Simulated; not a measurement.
Reactions of Cl$_{2}$H$_{3}$OScSi, SMILES `[SiH3][O][Sc]([Cl])[Cl]`.

Gas-phase electronic energies from the program, PBE0-D4/def2-TZVP geometries. CBS: MP2 limit from def2 TZ/QZ plus the TZ coupled-cluster correction, frozen cores. For Sc, Ti outer-core shells are correlated without core-valence functions, which leaves a few kJ/mol of doubt a bond. Scalar relativity is left out up to krypton. Each species was taken in one conformer, which may not be the lowest.

Q: Order these by ΔE at CCSD(T)/CBS, lowest first. (An estimate is asked.)
A. `[SiH3][O][Sc]([Cl])[Cl]` + `C[Si](N)(O)[SiH3]` → `[CH3][Sc]([Cl])[Cl]` + `N[Si](O)([SiH3])O[SiH3]`
B. `[SiH3][O][Sc]([Cl])[Cl]` + `[NH2][Ti]([NH2])([NH2])[F]` → `[F][Sc]([Cl])[O][SiH3]` + `[NH2][Ti]([NH2])([NH2])[Cl]`
C. `[SiH3][O][Sc]([Cl])[Cl]` + `C=N[SiH2]N` → `C=N[SiH2]N[SiH3]` + `[OH][Sc]([Cl])[Cl]`

A: B (-0.02 eV), C (+0.57 eV), A (+0.92 eV).

Largest T1 diagnostic: 0.025, for `[NH2][Ti]([NH2])([NH2])[Cl]`.

Wall times of runs on species here: PBE0-D4/def2-TZVP vibrational analysis (7 runs), 22 s to 3.5 min each. They ran on 2 to 4 threads of various AMD EPYC, Arm Neoverse and Intel Xeon processors (where recorded), plus one NVIDIA H100 GPU for one of the runs. Some shared hosts and GPUs; development build.
